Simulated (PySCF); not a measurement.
PySCF 2.14 calculation with geometry: GFN2-xTB and GIAO PBE0/pcSseg-1 shieldings; one averaged value for each set of equivalent atoms, relativity neglected, in vacuum, one computed conformer.

Referencing at the same level of theory: ¹H (σ = 31.72 ppm) and ¹³C (σ = 186.93 ppm) vs TMS. Shifts are as computed. Against solution values, carbons near 30 ppm lie about +3 ppm off and those near 130 ppm about +5 ppm; carbons on Cl a further +6 ppm. Of 1211 compounds with measured shifts, 218 miss one by over three times the rms of a fit or turn the order of signals round; such compounds aren't used in these exercises. Carbons bonded to Cl come out too deshielded.

Question: Order these molecules by the shift of their most shielded carbon, lowest δ first.
A. CC#C[SiH2][SiH2]OCC
B. c1ccc(C2CCC2)nc1
C. COC(=O)c1coc(C(=O)Cl)c1

Answer: A (6.2 ppm, propargylic methyl carbon), B (17.6 ppm, sp3 CH2 in a ring), C (54.2 ppm, methyl carbon bonded to O).

Question: Order these molecules by the shift of their most deshielded carbon, lowest δ first.
A. CC(=O)[C@@H]1C[Si@@H](C)[SiH2]1
B. CC#C[SiH2][SiH2]OCC
C. COC(=O)c1coc(C(=O)Cl)c1

Answer: B (115.1 ppm, alkyne carbon), C (168.3 ppm, ester carbonyl carbon), A (220.1 ppm, ketone carbonyl carbon).

Question: How many ¹³C and ¹H signals does each give (equivalence by symmetry and fast rotation, but not about amide C–N or C=N bonds)? `CC#C[SiH2][SiH2]OCC`, `CC(=O)[C@@H]1C[Si@@H](C)[SiH2]1`, `c1ccc(C2CCC2)nc1`, `COC(=O)c1coc(C(=O)Cl)c1`

Answer: CC#C[SiH2][SiH2]OCC: 5 C, 5 H; CC(=O)[C@@H]1C[Si@@H](C)[SiH2]1: 5 C, 8 H; c1ccc(C2CCC2)nc1: 8 C, 9 H; COC(=O)c1coc(C(=O)Cl)c1: 7 C, 3 H.

Time and hardware: 4 timed runs behind this (PBE0/pcSseg-1 NMR shielding; inputs of 17 to 21 atoms) took 25 to 68 s of wall time each, on one thread of various AMD EPYC, Arm Neoverse and Intel Xeon processors (where recorded). Some hosts were shared, so the times are rough.
